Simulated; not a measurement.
A made-up structure of CH3OSi2 (charge -1), closed shell:

O1  (-0.336, 1.947, -1.612)
C2  (-0.408, 0.807, -1.170)
Si3  (0.255, 0.085, 0.432)
Si4  (-0.134, -2.051, 0.788)
H5  (-0.631, 2.678, -1.047)
H6  (0.963, 1.158, 1.212)
H7  (0.607, -1.980, 2.135)
(Å)

It is relaxed with PBE-D4/def2-SVPD and then PBE0-D4/def2-TZVPD. Atoms count as bonded within 1.22 times the sum of their covalent radii (H–H: 0.88 Å). The end point is not checked to be a true minimum.

Problem. Does its bonding change? (Judge from chemistry; the calculation decides.)

Solution. By the calculation: No: no bond forms or breaks.

Where it ends: The first stage lowers the energy by 1.08 eV in 12 steps. It ends as CH₃OSi₂ ([OH][C][SiH][SiH]), total charge -1:
```
7
angstrom
O -0.4287 2.0485 -1.4258
C -0.5859 0.7278 -1.3866
Si 0.0436 0.0070 0.2088
Si 0.0427 -2.1111 0.8298
H -0.0069 2.3919 -0.5980
H 0.5493 1.2653 0.9537
H 0.7015 -1.6858 2.1555
```

Labels in which every atom is bracketed show which atoms are joined, not bond orders.

For scale, one of the runs: PBE0-D4/def2-TZVPD relaxation, 190 basis functions, launched by `dft run in.yaml --threads 2 --pin off --events-out ev --progress --plain --max-ram 4352MiB`. The run took about 34 s on 2 CPU threads of an Intel Xeon 6975P-C (shared host).
